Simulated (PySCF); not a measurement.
C2H8BF2NSi.
Bonds: C1–N2, N2–C3, N2–Si4, Si4–B5, B5–F6, B5–F7. Hydrogens: H8, H9, H10 on C1; H11, H12, H13 on C3; H14, H15 on Si4.

Computed, not measured: TDDFT CAM-B3LYP/def2-SVPD, vertical, gas phase, core orbitals frozen in the response in PySCF. Geometry: PBE0-D3(BJ)/def2-SVP, one conformer, isolated molecule. Torsions of this conformer, `[CH3:1][N:2]([CH3:3])[SiH2:4][B:5]([F:6])[F:7]`: C1–N2–Si4–B5 44°, N2–Si4–B5–F6 180°.

Predict the UV-vis stick spectrum at this level.

| state | E (eV) | E (kJ/mol) | λ (nm) | f | main configurations (H = HOMO, L = LUMO) |
| --- | --- | --- | --- | --- | --- |
| S1 | 5.01 | 483 | 247.5 | 0.011 | H→L (98%) |
| S2 | 5.70 | 550 | 217.4 | 0.010 | H→L+1 (60%), H→L+2 (35%) |
| S3 | 6.46 | 623 | 192.0 | 0.027 | H→L+2 (38%), H→L+1 (31%), H→L+3 (10%) |
| S4 | 6.77 | 653 | 183.1 | 0.044 | H-1→L (92%) |
| S5 | 6.80 | 656 | 182.3 | 0.014 | H→L+3 (65%), H→L+5 (19%) |
| S6 | 7.14 | 689 | 173.6 | 0.0011 | H→L+4 (74%), H→L+5 (8%) |
| S7 | 7.43 | 716 | 167.0 | 0.0060 | H→L+6 (33%), H→L+5 (23%), H→L+3 (16%) |
| S8 | 7.57 | 730 | 163.8 | 0.023 | H→L+6 (55%), H→L+5 (30%) |
| S9 | 7.92 | 764 | 156.6 | 0.027 | H→L+7 (59%), H→L+8 (18%) |
| S10 | 8.04 | 776 | 154.2 | 0.115 | H→L+8 (74%), H→L+7 (16%) |

Triplets (Tamm–Dancoff): T1 4.63 eV, H→L (81%), H-1→L (16%); T2 5.47 eV, H→L+1 (33%), H→L+2 (33%), H-1→L (21%); T3 5.64 eV, H-1→L (58%), H→L+1 (14%), H→L (13%); T4 6.20 eV, H→L+1 (40%), H→L+2 (24%), H→L+3 (13%).

The lowest singlet lies at 5.01 eV (247 nm, ultraviolet) and is weak; its leading configuration is HOMO→LUMO (98%). The most intense listed level is S10 at 8.04 eV (154 nm, f = 0.115), 3.03 eV above S1. It is the last of those listed, so stronger ones may follow. Löwdin shares by element: HOMO nitrogen 53%, carbon 17%, silicon 8% (atoms not listed hold the other 22%); LUMO boron 37%, fluorine 26%, silicon 24%. Of the 10 states listed, 8 reach f = 0.01 and none stays under 0.0005. The listed states span 3.03 eV, and the widest gap between neighbours is 0.75 eV (S2 to S3). Weighted by f, the mean energy of these states is 7.35 eV. No computed singlet lies in the visible range (380 to 750 nm); the lowest, at 247 nm, stands 1.75 eV above its violet end (3.26 eV). The vertical ionisation energy (ΔSCF) is 8.53 eV, 0.50 eV above S10. Singlets were solved by full linear response, triplets in the Tamm–Dancoff approximation.

Run time: the TDDFT CAM-B3LYP/def2-SVPD run behind this (15 atoms in its input) took 2.6 min of wall time on one thread of Arm Neoverse N1, with a peak memory of 1 GiB. The host was shared, so the time is rough.
